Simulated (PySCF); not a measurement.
Members of one family of related compounds. Computed, not measured: TDDFT PBE0/def2-SVPD, vertical, gas phase, core orbitals frozen in the response (PySCF 2.14.0, density-fitted response routines). Geometries: GFN2-xTB; one conformer of each isolated species. Triplets are in the Tamm–Dancoff approximation. 'Strongest' means the level of largest summed f among the lowest 8 singlets; it needn't be the same kind of state in each.

Problem. Rank by computed HOMO energy, lowest first.
A. `Oc1ccncc1N`
B. `Oc1ccnc(Cl)c1`
C. `COc1cc(O)ccn1`
D. `Oc1ccnnc1`
E. `N#Cc1cc(O)ccn1`
F. `CSc1cc(O)ccn1`
G. `O[SiH2]c1ccncc1`
H. `C=CC1=C(O)C=CN=C1`

Solution. E (-8.12 eV), B (-7.60 eV), G (-7.41 eV), H (-7.03 eV), C (-6.86 eV), D (-6.66 eV), F (-6.32 eV), A (-6.10 eV).

| SMILES | HOMO (eV) | S1 (eV) | f (S1) | α (au) | first f ≥ 0.01 (nm) | f (strongest) | S1 mainly |
| --- | --- | --- | --- | --- | --- | --- | --- |
| N#Cc1cc(O)ccn1 | -8.12 | 4.66 | 0.000 | 83.8 | 239 | 0.42 | H-1→L (100%) |
| Oc1ccnc(Cl)c1 | -7.60 | 5.34 | 0.000 | 82.0 | 208 | 0.48 | H-2→L (99%) |
| O[SiH2]c1ccncc1 | -7.41 | 4.47 | 0.004 | 90.4 | 230 | 0.18 | H→L (98%) |
| C=Cc1cnccc1O | -7.03 | 4.63 | 0.002 | 93.7 | 252 | 0.18 | H-1→L (91%) |
| COc1cc(O)ccn1 | -6.86 | 5.34 | 0.031 | 85.5 | 232 | 0.39 | H→L (71%) |
| Oc1ccnnc1 | -6.66 | 3.63 | 0.003 | 61.8 | 223 | 0.05 | H→L (100%) |
| CSc1cc(O)ccn1 | -6.32 | 4.73 | 0.015 | 104.1 | 262 | 0.25 | H→L (78%) |
| Nc1cnccc1O | -6.10 | 4.83 | 0.055 | 77.8 | 257 | 0.16 | H→L (90%) |

H and L stand for HOMO and LUMO.

Time and hardware: 8 timed runs behind this (TDDFT PBE0/def2-SVPD; inputs of 11 to 16 atoms) took 21 to 69 s of wall time each (median 45 s), on one thread of Arm Neoverse V1. The hosts were shared with other jobs.
